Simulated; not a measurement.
A set of 12 reactions (substitution), with CCSD(T)/CBS values in kJ/mol:

```
                                                          reaction     ΔE
                  `BrC1=C[SiH2]1` + `OCF` → `FCOC1=C[SiH2]1` + HBr   11.1
                       `CBN(C)C` + `CB(O)S` → `CSB(C)O` + `BN(C)C`   48.2
                            `C=CC(F)Cl` + HBr → `C=CC(Cl)Br` + H–F  -20.5
                      `BrC1=C[SiH2]1` + H–F → `FC1=C[SiH2]1` + HBr   45.0
                               `FCC=[Se]` + NH₃ → `NC=[Se]` + `CF`  -40.6
                          `BCC(C)=O` + H₂Se → `CC(=O)[SeH]` + `BC`   -7.3
`CC[CH](C)[AlH2]` + `C[SiH](O)F` → `CCO[SiH](C)F` + `C[CH2][AlH2]`   36.5
                                `OCC=S` + H₂Se → `OC[SeH]` + `C=S`   38.1
                        `CC(O)[SeH]` + CH₃OH → `COC(O)[SeH]` + CH₄    2.2
        `C=NCN[SiH3]` + `[OH][SbH2]` → `C=NC[O][SbH2]` + `N[SiH3]`    2.2
                 `CSC[SiH2]O` + `CB(O)O` → `COB(C)O` + `O[SiH2]CS`   39.7
                   `CB(N)O` + `NC1(O)C=N1` → `CNC1(O)C=N1` + `NBO`   74.8
```

Computed with an electronic-structure code on PBE0-D4/def2-TZVP structures; ΔE is electronic, products minus reactants. CBS: MP2 limit from def2 TZ/QZ plus the TZ coupled-cluster correction, frozen cores. This one scheme is used for every species. Functionals use def2-TZVPP. B3LYP here is the variant with VWN-RPA as its local correlation; programs differ in this. Elements past krypton have def2 core potentials. For Br, Sb, Se outer-core shells are correlated without core-valence functions, which leaves a few kJ/mol of doubt a bond. Scalar relativity is left out up to krypton. Each species was taken in one conformer, which may not be the lowest.

Question: Give the mean, mean absolute and largest difference (level minus CCSD(T)/CBS, kJ/mol) for: PBE0-D4, B3LYP-D4, ωB97X-V, PBE, r2SCAN, PBE0, HF/def2-TZVPP, MP2/def2-TZVPP, SCS-MP2/def2-TZVPP, CCSD(T)/def2-TZVPP, HF/def2-QZVPP, HF/CBS(def2), MP2/CBS(def2), CCSD/CBS(def2). (Estimate.)

Answer: The calculation gave: 
```json
{"level": "PBE0-D4", "mean": "-1.7", "mean absolute": "5.6", "largest": "-16.2"}
{"level": "B3LYP-D4", "mean": "-4.8", "mean absolute": "7.5", "largest": "-16.9"}
{"level": "ωB97X-V", "mean": "-3.2", "mean absolute": "8.0", "largest": "20.1"}
{"level": "PBE", "mean": "-3.6", "mean absolute": "7.6", "largest": "-17.8"}
{"level": "r2SCAN", "mean": "-3.1", "mean absolute": "9.1", "largest": "19.1"}
{"level": "PBE0", "mean": "-1.8", "mean absolute": "6.7", "largest": "-17.3"}
{"level": "HF/def2-TZVPP", "mean": "-4.9", "mean absolute": "12.9", "largest": "34.6"}
{"level": "MP2/def2-TZVPP", "mean": "0.8", "mean absolute": "3.7", "largest": "10.8"}
{"level": "SCS-MP2/def2-TZVPP", "mean": "-1.3", "mean absolute": "2.4", "largest": "-4.4"}
{"level": "CCSD(T)/def2-TZVPP", "mean": "-0.9", "mean absolute": "2.4", "largest": "6.6"}
{"level": "HF/def2-QZVPP", "mean": "-4.9", "mean absolute": "12.9", "largest": "34.5"}
{"level": "HF/CBS(def2)", "mean": "-4.9", "mean absolute": "12.9", "largest": "34.5"}
{"level": "MP2/CBS(def2)", "mean": "1.7", "mean absolute": "5.8", "largest": "-16.0"}
{"level": "CCSD/CBS(def2)", "mean": "0.2", "mean absolute": "1.9", "largest": "4.3"}
```

The largest T1 diagnostic in the set is 0.017, for `NC=[Se]` (customary mark 0.02).

CCSD(T)/CBS is a level of theory with its own doubt, and the functionals carry their triple-zeta basis error, so these figures describe this set and don't rank the functionals.

Wall times of runs on species here (2 to 16 atoms): PBE0-D4/def2-TZVPP single point (43 runs), 0.15 to 7 s each on 2 to 4 threads, plus one NVIDIA H100 GPU for one of the runs; B3LYP-D4/def2-TZVPP single point (43 runs), 0.25 to 10 s each on 2 to 4 threads, plus one NVIDIA H100 GPU for one of the runs; CCSD(T)/def2-QZVPP single point (13 runs), 0.75 to 87 s each on 2 to 4 threads, plus one NVIDIA H100 GPU for 4 of the runs; MP2/def2-QZVPP single point (30 runs), 4.3 to 55 s each on 2 to 4 threads, plus one NVIDIA H100 GPU for 2 of the runs; CCSD(T)/def2-TZVPP single point (43 runs), 0.25 s to 11 min each on 2 to 4 threads, plus one NVIDIA H100 GPU for 4 of the runs; PBE0-D4/def2-TZVP vibrational analysis (36 runs), 1.2 s to 5 min each on 2 to 4 threads, plus one NVIDIA H100 GPU for one of the runs. They ran on various AMD EPYC, Arm Neoverse and Intel Xeon processors (where recorded). Some hosts and some GPUs were shared with other jobs. The program was a development build.
